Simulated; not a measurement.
Ionisation ladder of potassium, from K I to K IV. Each ion is in the ground configuration listed by NIST, and IE = E(next ion) - E(this ion). All-electron calculation, scalar-relativistic Kohn-Sham, r2SCAN, spin-polarised, spherical densities, finite nucleus; open shells are filled with parallel spins first; meta-GGA in the generalised Kohn-Sham scheme; Fermi nuclear charge, rms radius 3.4349 fm. Program: a radial shooting solver on a logarithmic mesh with Libxc functionals.

K I: configuration [Ar] 4s1; E (hartree) -602.27879; IE, Delta-SCF (eV) 4.269; -e(HOMO) (eV) 2.595; HOMO 4s up; <r> HOMO (bohr) 4.97; IE, NIST (eV) 4.341; kind exp.; error (eV) -0.072
K II: configuration [Ar]; E (hartree) -602.12192; IE, Delta-SCF (eV) 32.092; -e(HOMO) (eV) 25.469; HOMO 3p; <r> HOMO (bohr) 1.42; IE, NIST (eV) 31.625; kind exp.; error (eV) +0.467
K III: configuration [Ne] 3s2 3p5; E (hartree) -600.94256; IE, Delta-SCF (eV) 45.910; -e(HOMO) (eV) 38.876; HOMO 3p down; <r> HOMO (bohr) 1.36; IE, NIST (eV) 45.803; kind semi-emp.; error (eV) +0.106
K IV: configuration [Ne] 3s2 3p4; E (hartree) -599.25541; IE, Delta-SCF (eV) 60.266; -e(HOMO) (eV) 53.053; HOMO 3p down; <r> HOMO (bohr) 1.30; IE, NIST (eV) 60.92; kind semi-emp.; error (eV) -0.651

Reference values: NIST Atomic Spectra Database (exp. = measured, semi-emp. = semi-empirical, theory = theoretical value adopted there). Errors are taken from the NIST values before rounding. The ionisation energy per charge of the ion left behind rises most, in proportion, at K II ([Ar]), from 4.269 to 16.046 eV. Against the entries that are not theoretical the mean signed error is -0.3 % and the largest -1.7 %. Open shells are spherical and high-spin; term and fine-structure splittings are not resolved.

Cost: 5 timed runs behind this needed 0.11 to 3.7 s of wall time each (median 0.12 s), on one thread (processor not recorded).
